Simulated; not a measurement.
Results of a calculation; reference values are marked as such.
Tc, 43 electrons, occupied as [Kr] 4d5 5s2.

Code: a radial shooting solver on a logarithmic mesh with Libxc functionals. Model: scalar-relativistic Kohn-Sham, r2SCAN, spin-polarised, spherical densities, finite nucleus; open shells are filled with parallel spins first (spin-orbit coupling, left out, can overturn this in heavy ions); meta-GGA in the generalised Kohn-Sham scheme; Fermi nuclear charge, rms radius 4.4112 fm.

Energy parts (eV):
total: -116636.919
kinetic: 120438.721
electron-nucleus: -281093.038
Hartree: 47524.707
exchange-correlation: -3507.310

Orbitals (lengths in bohr, moments of r in powers of bohr):
| orbital | occ. | eigenvalue (eV) | <r^4> | <r^2> |
|---|---|---|---|---|
| 1s down | 1 | -20912.68 | 6.534e-06 | 0.001587 |
| 1s up | 1 | -20912.66 | 6.534e-06 | 0.001587 |
| 2s up | 1 | -2996.232 | 0.001197 | 0.02636 |
| 2s down | 1 | -2995.333 | 0.001197 | 0.02635 |
| 2p up | 3 | -2678.845 | 0.0008599 | 0.02077 |
| 2p down | 3 | -2678.196 | 0.0008594 | 0.02077 |
| 3s up | 1 | -527.0776 | 0.05977 | 0.1966 |
| 3s down | 1 | -526.8086 | 0.05973 | 0.1967 |
| 3p up | 3 | -421.9842 | 0.06579 | 0.2010 |
| 3p down | 3 | -421.6218 | 0.06565 | 0.2010 |
| 3d up | 5 | -252.5177 | 0.07049 | 0.1911 |
| 3d down | 5 | -251.7992 | 0.07007 | 0.1910 |
| 4s up | 1 | -76.8977 | 2.509 | 1.287 |
| 4s down | 1 | -72.8693 | 2.409 | 1.262 |
| 4p up | 3 | -48.3017 | 4.056 | 1.597 |
| 4p down | 3 | -43.8288 | 3.923 | 1.564 |
| 4d up | 5 | -8.4134 | 24.33 | 3.439 |
| 5s up | 1 | -5.8038 | 201.8 | 11.22 |
| 5s down | 1 | -4.3438 | 387.2 | 15.33 |
| 4d down | 0 | -3.8055 | 55.90 | 4.571 |
| 5p up | 0 | -1.4020 | 897.4 | 22.05 |
| 5p down | 0 | -1.1141 | 1164 | 26.65 |

The highest occupied level is 5s down at -4.344 eV. For comparison, the ionisation energy in NIST's Atomic Spectra Database is 7.119 eV (measured). In exact Kohn-Sham theory the highest level is minus the ionisation energy, but local and semilocal functionals leave it too shallow, through self-interaction and a potential that decays too fast; potentials with the right tail come closer. The spin density at the nucleus is 1.558 e/bohr^3 (1s 0.091, 2s -1.726, 3s 1.507, 4s -4.925, 5s 6.612). Spin moment in Bohr magnetons: 5. The electron density at the nucleus is 1.022e+05 e/bohr^3 (large components only).

The calculation behind this needed 0.27 s of wall time on one thread (processor not recorded).
